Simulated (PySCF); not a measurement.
Isomers of C6H11O2P. The calculation used PySCF 2.14.0, PBE0-D3(BJ)/def2-SVP geometry optimisation, gas phase. Energies are electronic, without zero-point or thermal terms, for one conformer each. No frequencies were run at this level. Point groups hold within 0.08 Å.

Task: Rank from lowest to highest electronic energy at this level (kcal/mol).
A. `[CH3:1][C:2](=[O:3])[CH2:4][P@@:5]1(=[O:6])[CH2:7][C@H:8]1[CH3:9]` with C1–C2–C4–P5 -75°, C2–C4–P5–O6 67°
B. `[CH3:1]/[CH:2]=[CH:3]\[P@H:4](=[O:5])[CH2:6][C:7]([CH3:8])=[O:9]` with C2–C3–P4–O5 10°, C3–P4–C6–C7 -176°, P4–C6–C7–C8 -77°
C. `[O:1]=[P@@H:2]([CH2:3][OH:4])[C:5]1=[CH:6][CH2:7][CH2:8][CH2:9]1` with O1–P2–C3–O4 -35°, P2–C3–O4–H 33°, O1–P2–C5–C6 137°, C5–C6–C7–C8 14°, C6–C7–C8–C9 -21°, C7–C8–C9–C5 21°, P2–C5–C9–C8 168°

Result: B (0.0), C (4.2), A (5.2).

As drawn, the lowest has a C=C bond outside aromatic rings, which the highest lacks; the highest has a three-membered ring, which the lowest lacks. Neighbours under 2.5 kcal/mol apart (O=[P@@H](CO)C1=CCCC1 and CC(=O)C[P@@]1(=O)C[C@H]1C) can change places with a better method, another conformer or zero-point energy.

| SMILES | E (Eh) | E rel (kcal/mol) | dipole (D) | point group | A, B, C (MHz) |
| --- | --- | --- | --- | --- | --- |
| C/C=C\[P@H](=O)CC(C)=O | -726.10960 | 0.0 | 4.12 | C1 | 3064, 711.9, 648.4 |
| O=[P@@H](CO)C1=CCCC1 | -726.10290 | 4.2 | 4.93 | C1 | 3222, 727.5, 710.0 |
| CC(=O)C[P@@]1(=O)C[C@H]1C | -726.10132 | 5.2 | 2.64 | C1 | 1958, 1137, 841.4 |

Task: How do the relative energies change in single points at PBE0/pcSseg-1 (no added dispersion term) on the same geometries?

Result: 
```csv
SMILES,PBE0-D3(BJ)/def2-SVP (kcal/mol),PBE0/pcSseg-1 (kcal/mol),shift
C/C=C\[P@H](=O)CC(C)=O,0.0,0.0,0.0
O=[P@@H](CO)C1=CCCC1,4.2,5.8,+1.6
CC(=O)C[P@@]1(=O)C[C@H]1C,5.2,6.2,+1.0
```

Each column counts from its own lowest isomer. The order is unchanged; the largest shift is 1.6 kcal/mol.

Wall-clock times with 20 atoms in the input: PBE0/pcSseg-1 NMR shielding (3 runs), 35 to 77 s each; PBE0-D3(BJ)/def2-SVP geometry optimisation (3 runs), 1.9 to 7.6 min each. They ran on one thread of various Arm Neoverse and Intel Xeon processors. Each time covers all that its run computed. The hosts were shared with other jobs.
